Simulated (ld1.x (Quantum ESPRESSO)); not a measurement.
## americium (Am): excitation energies, all-electron against TM

| Property | Result |
| --- | --- |
| Element | Am (Z = 95) |
| Generator | ld1.x (Quantum ESPRESSO) 7.5 |
| Type | norm-conserving Troullier–Martins (Kleinman–Bylander form) |
| Functional | PBEsol |
| Relativity | fully relativistic |
| Frozen core | [Rn] |
| Valence charge | 9 |
| Reference configuration | 5f7 6d0 7s2 7p0 |
| Partial waves | 7p (bound, empty): rc 3.45 bohr; 6d (bound, empty): rc 3.60 bohr; 5f (bound): rc 1.75 bohr; 7s (bound): rc 2.90 bohr |
| Local potential | the s channel |
| Core correction | a·sin(br)/r model core inside 1.10 bohr |

Open shells are filled in proportion to 2j + 1 (rel_dist='average').

Energies are relative to the spin-unpolarised reference configuration 5f7 6d0 7s2 7p0; without spin polarisation the order of configurations can differ from experiment.

(1) Give the all-electron excitation energy and the error of the potential for: 5f7 6d0 7s1 7p0; 5f7 6d0 7s0 7p0; 5f6 6d0 7s0 7p0; 5f7 6d1 7s0 7p0; 5f6 6d0 7s2 7p0; 5f8 6d0 7s0 7p0; 5f7 6d0 7s1 7p1.

Note: ghost state, extra bound levels that the all-electron valence spectrum of the same l lacks: p3/2 at -1061.5 eV. A true bound ghost makes a file unfit for plane-wave use.

Answers

(1)

```json
{"valence configuration": "5f7 6d0 7s1 7p0", "charge": "+1", "ΔE all-electron (eV)": "6.440", "error AE − PS (meV)": "-11"}
{"valence configuration": "5f7 6d0 7s0 7p0", "charge": "+2", "ΔE all-electron (eV)": "18.257", "error AE − PS (meV)": "-95"}
{"valence configuration": "5f6 6d0 7s0 7p0", "charge": "+3", "ΔE all-electron (eV)": "40.723", "error AE − PS (meV)": "-1284"}
{"valence configuration": "5f7 6d1 7s0 7p0", "charge": "+1", "ΔE all-electron (eV)": "8.777", "error AE − PS (meV)": "-28"}
{"valence configuration": "5f6 6d0 7s2 7p0", "charge": "+1", "ΔE all-electron (eV)": "7.763", "error AE − PS (meV)": "-743"}
{"valence configuration": "5f8 6d0 7s0 7p0", "charge": "+1", "ΔE all-electron (eV)": "8.121", "error AE − PS (meV)": "-572"}
{"valence configuration": "5f7 6d0 7s1 7p1", "charge": "0", "ΔE all-electron (eV)": "3.051", "error AE − PS (meV)": "-7.8"}
```

These tests converged, but a pseudo level misses the all-electron one widely, so the file describes the atom poorly there or has found another state: 5f6 6d0 7s0 7p0: 5f by 2.4 eV (a node warning on the way).

The run behind this took 3.7 s on one thread (processor not recorded).
